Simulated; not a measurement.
Input (wB97X/def2-TZVPD):

Input:
```yaml
crystal:
  periodic: [false, false, false]
  atoms:
    - {symbol: Si, position_ang: [0.00714127, 1.04995696, 0.80957954]}
    - {symbol: H, position_ang: [-0.41840924, 1.86076314, -0.40814884]}
    - {symbol: Si, position_ang: [0.01975272, -0.90056355, -0.58375403]}
    - {symbol: H, position_ang: [0.97687736, -0.69981080, -1.70695297]}
    - {symbol: H, position_ang: [-1.33626862, -1.10126450, -1.16589692]}
    - {symbol: H, position_ang: [0.40128468, -2.15119550, 0.11944169]}
basis:
  gaussian:
    orbitals: def2-TZVPD
hamiltonian:
  xc: {name: wB97X}
total_charge: -1
magnetization: {spin_polarized: true, initial_magnetization: 1}
```

Output:

```
WARN dft: RAYON_NUM_THREADS=1 ignored (pool sized by the plan → 1); use --threads N
Functional definition: wB97X
integrals: 0.06 GiB planned
772 factors; their error is unknown
integrals: 0.09 GiB planned
284 factors; integrals over basis functions are off by at most 2.1e-5 eV
mean field: 0.69 GiB planned
mean field evaluation 1: about -15819.0033 eV, gradient 8.1e0 eV
mean field evaluation 2: about -15819.5759 eV, gradient 4.1e0 eV
mean field evaluation 4: about -15819.7034 eV, gradient 3.1e-1 eV
mean field evaluation 8: about -15819.7076 eV, gradient 9.0e-3 eV
mean field evaluation 16: about -15819.7076 eV, gradient 8.9e-5 eV
mean field -15819.70755902 eV, -581.3635298111 hartree, gradient 1.3e-5 eV, S^2 0.756597; 0 other end points of the search recorded, 0 dependent functions left out
reference -15819.70751993 eV, -581.3635283746 hartree; 17, 16 occupied and 105, 106 virtual orbitals, 772 factors
Total energy: -15819.70751993 eV, -581.3635283746 hartree
```
